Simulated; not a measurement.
Reactions of `C[SiH2][AlH][SnH3]`.

Gas-phase electronic energies from the program, PBE0-D4/def2-TZVP geometries. CCSD(T)/CBS adds triple-zeta CCSD(T) − MP2 to the extrapolated MP2 energy (def2 sets, frozen cores). This one scheme is used for every species. DFT in def2-TZVPP. Elements past krypton have def2 core potentials. For Sn outer-core shells are correlated without core-valence functions, which leaves a few kJ/mol of doubt a bond. Each species was taken in one conformer, which may not be the lowest. Close contacts that the SMILES don't draw, and that count in the energies: Cl···Al 2.46 Å in `C[SiH2][AlH][CH2]Cl`.

```json
{"reaction": "`C[SiH2][AlH][SnH3]` + `C=C=C(F)BC` → `C[BH][AlH][SiH2]C` + `C=C=[C](F)[SnH3]`", "CCSD(T)/CBS(def2) (kcal/mol)": "33.3"}
{"reaction": "`C[SiH2][AlH][SnH3]` + `FC[NH][AlH2]` → `FC[NH][SnH3]` + `C[SiH2][AlH][AlH2]`", "CCSD(T)/CBS(def2) (kcal/mol)": "34.9"}
{"reaction": "`C[SiH2][AlH][SnH3]` + `[SiH3]BCl` → `C[SiH2]BCl` + `[SiH3][AlH][SnH3]`", "CCSD(T)/CBS(def2) (kcal/mol)": "-1.2"}
{"reaction": "`C[SiH2][AlH][SnH3]` + `N[SiH2][SiH3]` → `CN[SiH2][SiH3]` + `[SiH3][AlH][SnH3]`", "CCSD(T)/CBS(def2) (kcal/mol)": "?"}
{"reaction": "`C[SiH2][AlH][SnH3]` + `FCO[SiH3]` → `C[SiH2][AlH][O][SiH3]` + `F[CH2][SnH3]`", "CCSD(T)/CBS(def2) (kcal/mol)": "?"}
{"reaction": "`C[SiH2][AlH][SnH3]` + `CCSS` → `C[SiH2]CSS` + `[CH3][AlH][SnH3]`", "CCSD(T)/CBS(def2) (kcal/mol)": "?"}
{"reaction": "`C[SiH2][AlH][SnH3]` + `C#[C][AlH2]` → `C[SiH2][AlH][AlH2]` + `C#[C][SnH3]`", "CCSD(T)/CBS(def2) (kcal/mol)": "22.3"}
{"reaction": "`C[SiH2][AlH][SnH3]` + `FCCCl` → `C[SiH2][AlH][CH2]Cl` + `F[CH2][SnH3]`", "CCSD(T)/CBS(def2) (kcal/mol)": "11.9"}
{"reaction": "`C[SiH2][AlH][SnH3]` + CH₃SH → `CCS` + `[SiH3][AlH][SnH3]`", "CCSD(T)/CBS(def2) (kcal/mol)": "7.6"}
{"reaction": "`C[SiH2][AlH][SnH3]` + `CBCC` → `[CH3][AlH][SiH2]C` + `CC[BH][SnH3]`", "CCSD(T)/CBS(def2) (kcal/mol)": "15.3"}
```

(1) Fill in the missing values. (An estimate is asked.)

Largest T1 diagnostic: 0.014, for `[SiH3][AlH][SnH3]`.

Results:

(1) Computed: `C[SiH2][AlH][SnH3]` + `N[SiH2][SiH3]` → `CN[SiH2][SiH3]` + `[SiH3][AlH][SnH3]`: +18.6 kcal/mol; `C[SiH2][AlH][SnH3]` + `FCO[SiH3]` → `C[SiH2][AlH][O][SiH3]` + `F[CH2][SnH3]`: -30.8 kcal/mol; `C[SiH2][AlH][SnH3]` + `CCSS` → `C[SiH2]CSS` + `[CH3][AlH][SnH3]`: -7.5 kcal/mol.

Wall-clock times of runs on species here (6 to 15 atoms): PBE0-D4/def2-TZVPP single point (27 runs), 0.35 to 7.5 s each on 2 to 4 threads; PBE0-D4/def2-TZVP relaxation (27 runs), 2.7 s to 2.4 min each on 2 to 4 threads; CCSD(T)/def2-TZVPP single point (27 runs), 1.4 s to 22 min each on 2 to 4 threads, plus one NVIDIA H100 GPU for 4 of the runs; PBE0-D4/def2-TZVP vibrational analysis (17 runs), 7.5 s to 3.6 min each on 2 to 4 threads. They ran on various AMD EPYC, Arm Neoverse and Intel Xeon processors (where recorded). Some hosts and some GPUs were shared, so the times are rough. The program was a development build.
